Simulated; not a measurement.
All-electron atom: No+ in [Rn] 5f12 7s1 7p2 (not the ground configuration).

Calculated with a radial shooting solver on a logarithmic mesh with Libxc functionals: scalar-relativistic Kohn-Sham, r2SCAN, spin-unpolarised, spherical densities, finite nucleus; meta-GGA in the generalised Kohn-Sham scheme; Fermi nuclear charge, rms radius 5.9 fm (estimated from 0.836 A^(1/3) + 0.57 fm).

Energy parts (eV):
part                       energy
total                  -994433.61
kinetic                1229032.20
electron-nucleus      -2570310.60
Hartree                 362365.77
exchange-correlation    -15520.97

Orbitals (lengths in bohr, moments of r in powers of bohr):
orbital  occ.  eigenvalue (eV)   <1/r>       <r^4>
1s          2        -150121.1   149.8   1.106e-07
2s          2        -29309.37   35.42  0.00001432
2p          6        -23333.22   27.63  0.00001475
3s          2        -7669.613   12.90   0.0005031
3p          6        -6044.210   10.76   0.0006589
3d         10        -4851.423   9.830   0.0005190
4s          2        -2091.884   5.650    0.009654
4p          6        -1562.076   4.822     0.01424
4d         10        -1105.154   4.341     0.01749
4f         14        -649.8284   3.995     0.01741
5s          2        -504.1728   2.613      0.1558
5p          6        -334.1685   2.213      0.2659
5d         10        -175.5100   1.869      0.4992
5f         12         -29.9162   1.349       2.558
6s          2         -87.6639   1.127       3.491
6p          6         -46.4307  0.8785       8.817
7s          1         -14.6692  0.4106       161.4
7p          2          -8.2354  0.3065       465.6

The highest occupied level is 7p at -8.235 eV. The density falls to 0.001 e/bohr^3 at r = 5.28 bohr. Summed over all electrons, <r^2> = 90.44 bohr^2, which gives a Langevin (diamagnetic) susceptibility term of -71.6 x 10^-6 cm^3/mol. The electron density at the nucleus is 1.636e+07 e/bohr^3 (large components only).

Run on one thread of a shared host, so times are rough (Arm Neoverse V2): 0.15 s of CPU time, 0.15 s wall, 11 iterations on 2398 mesh points.
